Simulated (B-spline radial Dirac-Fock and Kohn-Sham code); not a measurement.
## Rn: non-radiative channels of the 3s vacancy

System: the free radon atom, configuration [Xe] 4f14 5d10 6s2 6p6.

Level of theory: independent-particle rates on relativistic LDA orbitals of the hole state (multipoles up to L = 3, Coulomb Auger matrix elements, transition energies from Dirac-Fock); a radial atomic solver. Kinetic energies are configuration averages from the vacuum level; the two-hole energies are estimated from single-hole states.

```
transition  kinetic energy (eV)  width (meV)  share (%)
   M1-M2N6                51.01          273        1.4
   M1-M2N7                57.36          329        1.7
   M1-M2O1                80.69          271        1.4
   M1-M3N3                104.4         1060        5.6
   M1-M2O2                135.9          270        1.4
   M1-M2O3                169.6          344        1.8
   M1-M2O5                257.2          227        1.2
   M1-M4N1                320.7          511        2.7
   M1-M3N4                335.3          291        1.5
   M1-M3N5                365.7          565        3.0
   M1-M5N1                448.8          707        3.7
   M1-M3N6                671.1         3920       20.5
   M1-M3N7                679.0         4810       25.2
   M1-M3O1                701.7          226        1.2
   M1-M5N3                753.2          224        1.2
   M1-M3O2                756.4          222        1.2
   M1-M3O3                790.8          209        1.1
   M1-M4N5                886.7          225        1.2
   M1-M5N4                984.6          256        1.3
   M1-M5N5               1015.9          354        1.9
   M1-M4N6               1194.9          192        1.0
   M1-M5N6               1321.0          222        1.2
   M1-M5N7               1329.7          342        1.8
   M1-N1N5               2810.1          188        1.0
```

Coster-Kronig rates are the weakest part of this model and often come out 1.5 to 2.5 times too large. The listed channels hold 85 % of the non-radiative rate. Summed by principal shells, of 19.1 eV in all: MMN 78.2 %, MMO 13.0 %, MNN 6.0 %, MNO 1.3 %, MMP 1.3 %.

Values without a named source are computed, but for edge energies of neutral atoms, which are taken from tables.
